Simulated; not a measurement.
Coupled-cluster diagnostics for ZnMe(vinyl) (C₃H₆Zn).

Geometry of the singlet (PBE-D4/def2-SVP):

```xyz
10

Zn    0.190   -0.463   -0.214
C    -0.144   -2.377   -0.174
H    -1.200   -2.609   -0.427
H     0.062   -2.803    0.830
H     0.500   -2.912   -0.903
C     0.508    1.448   -0.244
C    -0.204    2.352    0.461
H     1.324    1.857   -0.875
H    -1.041    2.068    1.125
H     0.005    3.439    0.421
```

Correlated methods freeze 12 core orbitals.

Question: Estimate the CCSD(T) correlation energy, the shares of MP2 and (T), T1 and the reference's ⟨S²⟩ for: charge 0, singlet, own geometry in def2-TZVPP; and the rough time on 4 threads of Arm Neoverse V1 on a shared host.

Answer: 
| state | basis | correlation (eV) | MP2 share (%) | (T) share (%) | T1 | ⟨S²⟩ (pure) | wall time |
| --- | --- | --- | --- | --- | --- | --- | --- |
| charge 0, singlet, own geometry | def2-TZVPP | -28.508 | 97.8 | 3.8 | 0.014 | 0.00 (0.00) | 5.9 min |
Customary marks for T1 are 0.02 (closed shells), 0.045 (open shells) and about 0.05 (3d metals). T1 stays under 0.02 throughout.
